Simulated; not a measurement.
The numbers below are computed, except where a source is named.
Dy II, configuration [Xe] 4f10 5d1 (not the ground configuration). Level of theory: Dirac Kohn-Sham, revPBE, spin-unpolarised, spherical densities, point nucleus; open shells fill j = l - 1/2 first (a radial shooting solver on a logarithmic mesh with Libxc functionals).

X-ray form factor f0, the Fourier transform of the density (f0(0) = 65):

sin(theta)/lambda (1/angstrom),f0 (electrons)
0.05,64.112
0.1,61.782
0.15,58.613
0.2,55.076
0.25,51.490
0.3,48.063
0.4,42.026
0.5,37.073
0.6,32.942
0.8,26.408
1,21.763
1.25,18.046
1.5,15.680
2,12.137

Timing: the run behind this took 0.18 s (wall time) on one thread (processor not recorded).
